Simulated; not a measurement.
`C[SiH2][GaH][Cl]` + `O[SiH3]` → `C[SiH2]O[SiH3]` + `[Cl][GaH2]` at 600 K and 1 bar (cleavage of the Si–Ga bond).

Calculated with an electronic-structure code (gas phase, PBE0-D4/def2-TZVP geometries, no zero-point term in ΔE). CCSD(T)/CBS adds triple-zeta CCSD(T) − MP2 to the extrapolated MP2 energy (def2 sets, frozen cores). This one scheme is used for every species. For Ga outer-core shells are correlated without core-valence functions, which leaves a few kJ/mol of doubt a bond. Scalar relativity is left out up to krypton. One conformer a species, not always the lowest.

```csv
species,CCSD(T)/CBS energy (Eh),H − E (kJ/mol),S (J/(mol·K))
`C[SiH2][GaH][Cl]`,-2714.51932,226.9,476.6
`O[SiH3]`,-366.69042,135.7,307.9
`C[SiH2]O[SiH3]`,-696.28988,286.7,472.8
`[Cl][GaH2]`,-2384.95520,67.6,305.5
```

H − E and S are ideal-gas, rigid-rotor, harmonic terms from PBE0-D4/def2-TZVP, for one conformer and one mirror image of each species. 1 Eh = 2625.50 kJ/mol, R = 8.31446 J/(mol·K).

**Question.** By hand: ΔE, ΔH, ΔS and ΔG.

**Answer.** ΔE = (-696.28988) + (-2384.95520) − (-2714.51932) − (-366.69042) = -0.03534 Eh = -92.8 kJ/mol. Δ(H − E) = 286.7 + 67.6 − 226.9 − 135.7 = -8.3, so ΔH = -101.1 kJ/mol. ΔS = 472.8 + 305.5 − 476.6 − 307.9 = -6.2 J/(mol·K). ΔG = -101.1 − 600 × (-6.2)/1000 = -97.4 kJ/mol.

**Question.** By hand: the equilibrium constant, and the temperature at which ΔG would vanish if ΔH and ΔS stayed fixed.

**Answer.** log₁₀ K = −ΔG/(RT ln 10) = 8.5. ΔG = 0 at ΔH/ΔS = 16306 K, far beyond where these terms or the molecules hold.

The number of gas molecules stays the same, so ΔS is small and ΔH decides. A doubt of 5 kJ/mol in ΔE shifts log₁₀ K by 0.4 here. Other conformers and mirror images would add mixing entropy, several J/(mol·K) or more a flexible species. Modes under 60 cm⁻¹, often nearly free rotors, make the harmonic entropy too high. These are equilibria of isolated gas molecules and say nothing of rates. Largest T1 diagnostic: 0.012 (customary marks: 0.02 for closed shells, 0.045 for open ones).

Wall-clock times of runs on species here (4 to 12 atoms): PBE0-D4/def2-TZVP relaxation (4 runs), 2.7 s to 2.1 min each; PBE0-D4/def2-TZVP vibrational analysis (4 runs), 6 s to 6.1 min each. They ran on 2 to 4 threads of Arm Neoverse V2 or Intel Xeon Platinum 8375C (where recorded). Some hosts were shared with other jobs. The program was a development build.
